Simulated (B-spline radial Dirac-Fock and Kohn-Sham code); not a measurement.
**Binding energies of U¹⁹⁺ at several levels of theory**

System: the U¹⁹⁺ ion in the configuration [Xe] 4f14 5d5.

The density-functional columns are spherical, spin-unpolarised Dirac-Kohn-Sham results without Breit or QED terms: −ε is minus the orbital energy of the initial state and ΔSCF the difference of two total energies. The reference in the last column comes from Dirac-Fock ΔSCF + Breit + QED. All numbers are from a radial B-spline solver, in eV; a selection of levels is shown. For the 1s level of heavy atoms much of the gap between ΔSCF and the reference is the Breit and QED part, -736.1 eV here; for other levels the error of the functional can be larger.

| level | LDA −ε | LDA ΔSCF | Dirac-Fock |
| --- | --- | --- | --- |
| 1s | 115964.2 | 116744.4 | 116012.1 |
| 2s | 21988.0 | 22146.1 | 22182.0 |
| 2p1/2 | 21246.2 | 21450.7 | 21367.0 |
| 2p3/2 | 17423.0 | 17583.8 | 17584.7 |
| 3s | 5845.1 | 5899.6 | 5969.3 |
| 3p1/2 | 5501.9 | 5560.4 | 5601.6 |
| 3p3/2 | 4620.4 | 4671.8 | 4721.6 |
| 3d3/2 | 4066.3 | 4126.7 | 4142.6 |
| 3d5/2 | 3887.2 | 3945.1 | 3966.4 |
| 4s | 1775.9 | 1804.6 | 1851.7 |
| 4p1/2 | 1620.2 | 1649.0 | 1685.3 |
| 4p3/2 | 1388.7 | 1415.5 | 1452.6 |
| 4d3/2 | 1137.6 | 1164.6 | 1186.1 |
| 4d5/2 | 1094.8 | 1121.2 | 1143.2 |
| 4f5/2 | 764.6 | 791.8 | 792.4 |
| 4f7/2 | 753.3 | 780.3 | 781.5 |
| 5s | 677.0 | 693.9 | 703.4 |
| 5p1/2 | 614.2 | 630.6 | 632.6 |
| 5p3/2 | 552.9 | 568.2 | 571.8 |
| 5d | 450.0 | 464.2 | 462.4 |

Values without a named source are computed, but for edge energies of neutral atoms, which are taken from tables.
